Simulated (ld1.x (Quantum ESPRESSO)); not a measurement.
BP86 PAW dataset for Sm (Z = 62), scalar-relativistic all-electron reference.

Input for ld1.x (Quantum ESPRESSO) 7.5:

```
&input
   title='Sm', zed=62., rel=1, dft='BP', iswitch=3,
   config='[Xe] 4f6 5d0 6s0 6p0',
   nld=4, rlderiv=3.95, eminld=-3.0, emaxld=5.0, deld=0.02
 /
 &inputp
   pseudotype=3, lpaw=.true., tm=.true., lloc=-1, rcloc=1.85,
   nlcc=.true., rcore=0.55,
   which_augfun='BESSEL', rmatch_augfun=0.50,
   file_pseudopw='Sm.UPF', file_wfcaegen='ae.wfc', file_wfcncgen='nc.wfc', file_beta='beta', file_chi='chi', file_wfcusgen='us.wfc'
 /
8
6S  1  0   0.00   0.00  2.80  3.65  0.0
6S  1  0   0.00   0.60  2.80  3.65  0.0
6P  2  1   0.00   0.00  2.90  3.55  0.0
6P  2  1   0.00   2.75  2.90  3.55  0.0
5D  3  2   0.00   0.00  0.60  0.80  0.0
5D  3  2   0.00   1.60  0.60  0.80  0.0
4F  4  3   6.00   0.00  1.00  1.25  0.0
4F  4  3   0.00  -0.85  1.00  1.25  0.0
 &test
   configts(1)='4f6 5d0 6s0 6p0'
 /
```

Command:

```bash
ld1.x < Sm.in > Sm.out
```

Output (shortened: banner, matrices, multipoles, cross overlaps and the repeated all-electron block are left out):

```
Program LD1 v.7.5
     --------------------------- All-electron run ----------------------------

     Sm
     scalar relativistic calculation

     atomic number is 62.00
     dft =BP   lsd =0 sic =0 latt =0  beta=0.20 tr2=1.0E-14
     Exchange-correlation= BP
                           (   1   1   1   1   0   0   0)
     mesh =1259 r(mesh) =  99.27220 a.u. xmin = -7.00 dx = 0.01250
     1 Ry =  13.60569312 eV, c = 137.03599908

     n l     nl                  e(Ry)          e(Ha)          e(eV)
     1 0     1S 1( 2.00)     -3432.4368     -1716.2184    -46700.6818
     2 0     2S 1( 2.00)      -561.6962      -280.8481     -7642.2666
     2 1     2P 1( 6.00)      -501.1430      -250.5715     -6818.3980
     3 0     3S 1( 2.00)      -123.8261       -61.9131     -1684.7404
     3 1     3P 1( 6.00)      -104.8984       -52.4492     -1427.2156
     4 0     4S 1( 2.00)       -25.3823       -12.6911      -345.3434
     4 1     4P 1( 6.00)       -19.1640        -9.5820      -260.7396
     3 2     3D 1(10.00)       -79.2777       -39.6388     -1078.6280
     5 0     5S 1( 2.00)        -4.1709        -2.0854       -56.7479
     5 1     5P 1( 6.00)        -2.6917        -1.3459       -36.6228
     4 2     4D 1(10.00)       -10.4430        -5.2215      -142.0849
     4 3     4F 1( 6.00)        -1.1607        -0.5803       -15.7916
     5 2     5D 1( 0.00)        -0.9987        -0.4993       -13.5878
     6 0     6S 1( 0.00)        -0.9917        -0.4959       -13.4934
     6 1     6P 1( 0.00)        -0.7010        -0.3505        -9.5380

     final scf error:  7.6E-15 reached in  32 iterations

     Etot =  -20856.237772 Ry,  -10428.118886 Ha, -283763.570824 eV

     Ekin =   22295.715453 Ry,   11147.857726 Ha,  303348.662411 eV
     Encl =  -50712.778575 Ry,  -25356.389287 Ha, -689982.502701 eV
     Eh   =    8033.849118 Ry,    4016.924559 Ha,  109306.085691 eV
     Exc  =    -473.023768 Ry,    -236.511884 Ha,   -6435.816225 eV

     normalization and overlap integrals

     s(1S/1S) =  1.000000  <r> =   0.0227  <r2> =    0.0007  r(max) =   0.0144
     s(2S/2S) =  1.000000  <r> =   0.0970  <r2> =    0.0111  r(max) =   0.0819
     s(2P/2P) =  1.000000  <r> =   0.0855  <r2> =    0.0089  r(max) =   0.0662
     s(3S/3S) =  1.000000  <r> =   0.2549  <r2> =    0.0742  r(max) =   0.2341
     s(3P/3P) =  1.000000  <r> =   0.2533  <r2> =    0.0743  r(max) =   0.2283
     s(4S/4S) =  1.000000  <r> =   0.5791  <r2> =    0.3785  r(max) =   0.5408
     s(4P/4P) =  1.000000  <r> =   0.6133  <r2> =    0.4278  r(max) =   0.5615
     s(3D/3D) =  1.000000  <r> =   0.2310  <r2> =    0.0627  r(max) =   0.1869
     s(5S/5S) =  1.000000  <r> =   1.4077  <r2> =    2.2286  r(max) =   1.2654
     s(5P/5P) =  1.000000  <r> =   1.6462  <r2> =    3.0714  r(max) =   1.4339
     s(4D/4D) =  1.000000  <r> =   0.6709  <r2> =    0.5225  r(max) =   0.5903
     s(4F/4F) =  1.000000  <r> =   0.9911  <r2> =    1.3277  r(max) =   0.6129
     s(5D/5D) =  1.000000  <r> =   2.5105  <r2> =    7.3443  r(max) =   2.0347
     s(6S/6S) =  1.000000  <r> =   3.5586  <r2> =   14.2022  r(max) =   3.1911
     s(6P/6P) =  1.000000  <r> =   4.4474  <r2> =   22.1980  r(max) =   3.9466

     ------------------------ End of All-electron run ------------------------

     --------------------- Generating PAW atomic setup --------------------

      Generating local potential from pseudized AE potential:
      Matching radius rcloc =   1.8500

      Local pseudo, rcloc= 1.864 Estimated cut-off energy=     6.84 Ry

      Computing core charge for nlcc:

       r > 0.55 : true rho core
       r < 0.55 : rho core = a sin(br)/r    a=  82.80  b=   3.81

      Integrated core pseudo-charge :  30.27
      Wfc-us  6S rcutus= 3.661  Estimated cut-off energy=     3.54 Ry
      Wfc-us  6S rcutus= 3.661  Estimated cut-off energy=     7.07 Ry
      Wfc-us  6P rcutus= 3.571  Estimated cut-off energy=     5.68 Ry
      Wfc-us  6P rcutus= 3.571  Estimated cut-off energy=    12.57 Ry
      Wfc-us  5D rcutus= 0.797  Estimated cut-off energy=   238.31 Ry
      Wfc-us  5D rcutus= 0.797  Estimated cut-off energy=   262.33 Ry
      Wfc-us  4F rcutus= 1.250  Estimated cut-off energy=   100.76 Ry
      Wfc-us  4F rcutus= 1.250  Estimated cut-off energy=   102.98 Ry

     Required augmentation: BESSEL   radius:    0.500000
     Suggested rho cutoff for augmentation: 614.07 Ry

     Estimated PAW energy = -495.060134 Ryd

     ------------------- End of pseudopotential generation -------------------

     Computing logarithmic derivative in   3.97147

       Warning: n=3, l=2 expected 0 nodes, found 1
       Setting wfc to zero for this iteration
       (This warning will only be printed once per wavefunction)

       Zero norm: self consistency problem; state:  2 (l=  2, j=0.0)
     Computing logarithmic derivative in   3.97147
     Computing the partial wave expansion
     R is outside the sphere for l=    0 j= 0.00
     R is outside the sphere for l=    0 j= 0.00
     R is outside the sphere for l=    1 j= 0.00
     R is outside the sphere for l=    1 j= 0.00
     R is outside the sphere for l=    2 j= 0.00
     R is outside the sphere for l=    2 j= 0.00
     R is outside the sphere for l=    3 j= 0.00
     R is outside the sphere for l=    3 j= 0.00

     ---------------------- Testing the pseudopotential ----------------------

     Sm
     scalar relativistic calculation

     atomic number is 62.00   valence charge is  8.00
     dft = SLA  PZ   B88  P86   lsd =0 sic =0 latt =0  beta=0.20 tr2=1.0E-14
     mesh =1259 r(mesh) =  99.27220 xmin = -7.00 dx = 0.01250

     n l     nl             e AE (Ry)        e PS (Ry)    De AE-PS (Ry)
     4 3     4F   1( 6.00)       -1.16066       -1.16067        0.00000
     3 2     5D   1( 0.00)       -0.99868       -0.99868        0.00000
     1 0     6S   1( 0.00)       -0.99175       -0.99175        0.00001
     2 1     6P   1( 0.00)       -0.70103       -0.70108        0.00005

     eps = 6.9E-16  iter =  8

     Etot =  -20856.237772 Ry,  -10428.118886 Ha, -283763.570824 eV
     Etotps =  -495.060136 Ry,    -247.530068 Ha,   -6735.636283 eV

     Ekin =     196.922749 Ry,      98.461375 Ha,    2679.270497 eV
     Encl =    -253.303447 Ry,    -126.651724 Ha,   -3446.368968 eV
     Ehrt =      34.344324 Ry,      17.172162 Ha,     467.278329 eV
     Ecxc =    -473.023762 Ry,    -236.511881 Ha,   -6435.816141 eV
     (Ecc =     -80.990162 Ry,     -40.495081 Ha,   -1101.927289 eV)

     ---------------------- End of pseudopotential test ----------------------
```

Note: ghost states, extra bound levels that the all-electron valence spectrum of the same l lacks: d at -126.2 eV, p at -32.5 eV (s not tested). A true bound ghost makes a file unfit for plane-wave use. Its overlap operator is not positive definite in a basis up to 400 Ry (lowest eigenvalue s -0.0023), so the file is unfit for use: the generalised eigenproblem breaks down once the basis is large enough, and its test numbers describe a broken file. The 5d radius (0.80 bohr) lies inside the outermost node of the all-electron wave (0.83 bohr), which a nodeless pseudo-wave cannot match soundly.

Generation and configuration tests took about 2.1 s on one core of a shared server CPU.

Transferability test of the new file with ld1.x, input:

```
&input
   title='Sm', zed=62., rel=1, dft='BP', iswitch=2,
   config='[Xe] 4f6 5d0 6s0 6p0'
 /
 &test
   file_pseudo='Sm.UPF', nconf=8,
   configts(1)='4f6 5d0 6s0 6p0',
   configts(2)='4f6 5d0 6s2 6p0',
   configts(3)='4f6 5d0 6s1 6p0',
   configts(4)='4f5 5d0 6s0 6p0',
   configts(5)='4f7 5d0 6s0 6p0',
   configts(6)='4f6 5d0 6s0 6p2',
   configts(7)='4f6 5d1 6s0 6p0',
   configts(8)='4f6 5d0.5 6s1.5 6p0'
 /
```

```bash
ld1.x < Sm.test.in > Sm.test.out
```

Pseudopotential blocks of its output, shortened (energy terms left out; the distinct warnings before each block abridged to one line each):

```
     Warning: n=3, l=2 expected 0 nodes, found 1
     ---------------------- Testing the pseudopotential ----------------------

     n l     nl             e AE (Ry)        e PS (Ry)    De AE-PS (Ry)
     4 3     4F   1( 6.00)       -1.16066       -1.16067        0.00000
     3 2     5D   1( 0.00)       -0.99868       -0.99868        0.00000
     1 0     6S   1( 0.00)       -0.99175       -0.99175        0.00001
     2 1     6P   1( 0.00)       -0.70103       -0.70108        0.00005

     eps = 1.1E-15  iter =  8

     Etot =  -20856.237780 Ry,  -10428.118890 Ha, -283763.570930 eV
     Etotps =  -495.060136 Ry,    -247.530068 Ha,   -6735.636283 eV

     ---------------------- End of pseudopotential test ----------------------

          Warning: n=1, l=0 expected 0 nodes, found 1
     Warning: n=4, l=3 expected 0 nodes, found 1
     ---------------------- Testing the pseudopotential ----------------------

     n l     nl             e AE (Ry)        e PS (Ry)    De AE-PS (Ry)
     4 3     4F   1( 6.00)       -0.18965       -0.16557       -0.02408  !
     3 2     5D   1( 0.00)       -0.13306       -0.13306        0.00000
     1 0     6S   1( 2.00)       -0.27335       -0.27435        0.00100
     2 1     6P   1( 0.00)       -0.09445       -0.09449        0.00004

     eps = 1.1E-15  iter = 41

     Etot =  -20857.504608 Ry,  -10428.752304 Ha, -283780.807010 eV
     Etotps =  -496.330081 Ry,    -248.165041 Ha,   -6752.914772 eV
     dEtot_ae =      -1.266829 Ry
     dEtot_ps =      -1.269945 Ry,   Delta E=       0.003117 Ry

     ---------------------- End of pseudopotential test ----------------------
```

The test run then stopped with an error in new_paw_hamiltonian: “negative rho”.
